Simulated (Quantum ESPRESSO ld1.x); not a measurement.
Values are calculated unless marked as measured or tabulated.
Task: The mean radii <r> (bohr) of the occupied orbitals of an atom or ion are listed with their occupations. Code: ld1.x of Quantum ESPRESSO 7.5. Model: scalar-relativistic Kohn-Sham, LDA (Slater exchange, Perdew-Zunger correlation), spin-polarised, spherical densities, point nucleus.

| orbital | occ. | <r> |
|---|---|---|
| 1s down | 1 | 0.01237 |
| 1s up | 1 | 0.01237 |
| 2s up | 1 | 0.05192 |
| 2s down | 1 | 0.05192 |
| 2p up | 3 | 0.04937 |
| 2p down | 3 | 0.04937 |
| 3s up | 1 | 0.1342 |
| 3s down | 1 | 0.1342 |
| 3p up | 3 | 0.1401 |
| 3p down | 3 | 0.1401 |
| 3d up | 5 | 0.1279 |
| 3d down | 5 | 0.1279 |
| 4s up | 1 | 0.2888 |
| 4s down | 1 | 0.2888 |
| 4p up | 3 | 0.3142 |
| 4p down | 3 | 0.3142 |
| 4d up | 5 | 0.3249 |
| 4d down | 5 | 0.3248 |
| 4f up | 7 | 0.3157 |
| 4f down | 7 | 0.3156 |
| 5s up | 1 | 0.5885 |
| 5s down | 1 | 0.5876 |
| 5p up | 3 | 0.6667 |
| 5p down | 3 | 0.6655 |
| 5d up | 5 | 0.7706 |
| 5d down | 5 | 0.7692 |
| 6p up | 3 | 1.550 |
| 6p down | 3 | 1.561 |
| 5f up | 7 | 1.079 |
| 5f down | 2 | 1.086 |
| 6d up | 2 | 2.187 |

Name the element and its charge. Open shells, if any, are filled with parallel spins first.

Result: Z = 98, californium, charge +3: Cf3+ in [Xe] 4f14 5d10 5f9 6p6 6d2. The 1s radius gives Z: for a bare nucleus <r> = (2 gamma + 1)/(2Z) with gamma = sqrt(1 - (Z/c)^2), 0.01223 bohr for Z = 98, and screening makes it slightly larger (0.01237 here). The occupations add up to 95, and the charge is Z minus that.

Cost: the calculation behind this took 1.1 s (wall time) on one thread (processor not recorded).
